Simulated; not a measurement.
Consider the formal exchange of groups at a B–B bond: `CB(C)BN` + CH₄ → `CBN` + `CBC`.

Isolated molecules relaxed with PBE0-D4/def2-TZVP; ΔE leaves out vibrations. CBS: MP2 limit from def2 TZ/QZ plus the TZ coupled-cluster correction, frozen cores. This one scheme is used for every species. Functionals use def2-TZVPP. B3LYP here is the variant with VWN-RPA as its local correlation; programs differ in this. Each species was taken in one conformer, which may not be the lowest.

`CB(C)BN`:

Z-matrix (Å, degrees):
```
C
B 1 1.571
H 1 1.102 2 104.7
H 1 1.094 2 114.4 3 115.6
H 1 1.092 2 115.5 3 -115.8
C 2 1.571 1 118.2 3 -92.3
B 2 1.686 1 120.7 3 90.4
H 6 1.093 2 115.4 1 151.8
H 6 1.102 2 104.9 1 -92.3
H 6 1.094 2 114.2 1 23.3
N 7 1.394 2 125.7 1 -88.0
H 7 1.209 2 118.9 1 91.7
H 11 1.006 7 123.1 2 179.7
H 11 1.006 7 123.9 2 -0.3
```

CH₄:

Cartesian coordinates in Å:
```
C 0.000 0.000 0.000
H 0.969 0.495 0.055
H -0.464 0.215 -0.962
H -0.641 0.365 0.802
H 0.136 -1.076 0.105
```

`CBN`:

Cartesian coordinates in Å:
```
C 1.065 0.090 0.491
B -0.075 -0.004 -0.582
N -1.415 -0.122 -0.225
H 1.634 1.018 0.362
H 1.790 -0.719 0.351
H 0.713 0.052 1.526
H 0.176 0.022 -1.757
H -2.160 -0.184 -0.897
H -1.729 -0.153 0.731
```

`CBC`:

Z-matrix (Å, degrees):
```
C
B 1 1.558
H 1 1.093 2 113.7
H 1 1.102 2 105.5 3 114.6
H 1 1.092 2 115.1 3 -128.0
C 2 1.557 1 123.5 3 143.0
H 2 1.204 1 118.3 3 -36.9
H 6 1.102 2 105.4 1 -101.6
H 6 1.093 2 113.8 1 143.8
H 6 1.093 2 115.0 1 15.7
```

Q: Is it downhill or uphill in electronic energy at CCSD(T)/CBS, and by how much? (Best estimate.)

A: Computed: Downhill: ΔE = -24.7 kJ/mol.

Q: What do these levels give: PBE-D4, PBE0-D4, B3LYP-D4, ωB97X-V, r2SCAN, B3LYP, HF/def2-TZVPP, CCSD(T)/def2-TZVPP, HF/def2-QZVPP, MP2/def2-QZVPP, SCS-MP2/def2-QZVPP, HF/CBS(def2)? (Estimate.)

A: Computed: PBE-D4 -18.4, PBE0-D4 -21.8, B3LYP-D4 -22.9, ωB97X-V -24.9, r2SCAN -24.7, B3LYP -27.1, HF/def2-TZVPP -35.5, CCSD(T)/def2-TZVPP -24.8, HF/def2-QZVPP -35.7, MP2/def2-QZVPP -27.7, SCS-MP2/def2-QZVPP -28.1, HF/CBS(def2) -35.7 kJ/mol.

Largest T1 diagnostic among the species: 0.012.

The D4 term adds +4.2 kJ/mol with B3LYP and +2.7 kJ/mol with PBE0; it sums over pairs of atoms, weighted by their polarisabilities, and B3LYP, whose exchange is more repulsive, gets the larger term. In def2-TZVPP, CCSD(T) changes the Hartree–Fock value by +10.7 kJ/mol (the triples alone add +1.6 kJ/mol) and MP2 changes it by +7.8 kJ/mol.

Wall-clock times of runs on species here (5 to 14 atoms): PBE0-D4/def2-TZVPP single point (4 runs), 0.25 to 3 s each on 2 to 4 threads; B3LYP-D4/def2-TZVPP single point (4 runs), 0.4 to 4.4 s each on 2 to 4 threads; CCSD(T)/def2-QZVPP single point, 4.8 s on 2 threads; PBE0-D4/def2-TZVP relaxation (4 runs), 0.85 to 31 s each on 2 to 4 threads; MP2/def2-QZVPP single point (3 runs), 12 to 23 s each on 2 to 4 threads; PBE0-D4/def2-TZVP vibrational analysis (3 runs), 1.7 to 88 s each on 2 threads. The processor was Arm Neoverse V2 (where recorded). Some hosts were shared, so the times are rough. The program was a development build.
